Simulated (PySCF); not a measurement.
In(H)2(OH)(OH2) (H5InO2), SMILES O.[OH][InH2] (of its parts, which are bonded in the computed structure), neutral, multiplicity 1. Atoms are numbered in the order given.

```xyz
8

In     0.4257    -0.2174    -0.1366
H      0.7582    -1.6940     0.6917
H      1.3859     0.9528    -0.9624
O     -1.5828    -0.0054    -0.6951
H     -2.1107    -0.8146    -0.6783
O     -0.7651     1.1556     1.3967
H     -1.4753     0.8976     0.7283
H     -0.6363     2.1102     1.2989
```
Charge 0, spin multiplicity 1.

Geometry: B3LYP-D3(BJ)/def2-SVP. The def2 effective core potentials stand for the cores of In; spin–orbit coupling is left out.

The numbers are results of IEF-PCM-PBE0/def2-SVP (PySCF 2.14.0), not measurements.

The values are the electrostatic part of the solvation free energy, E(continuum) − E(gas) at the gas-phase geometry, in a cavity of scaled van der Waals radii (PySCF's table); cavitation and dispersion terms are not included. A continuum can't describe solvent molecules that bind to the metal. In vacuum the orbital gap is 7.18 eV. The dipole moment in vacuum is 0.69 D.

Computed values in water (ε = 78.36), N,N-dimethylformamide (ε = 37.22), n-hexane (ε = 1.88):
| solvent | ε | ΔG(elec) (kcal/mol) | dipole (D) | gap (eV) |
|---|---|---|---|---|
| water | 78.36 | -7.8 | 0.81 | 7.47 |
| N,N-dimethylformamide | 37.22 | -7.6 | 0.80 | 7.46 |
| n-hexane | 1.88 | -2.8 | 0.74 | 7.29 |
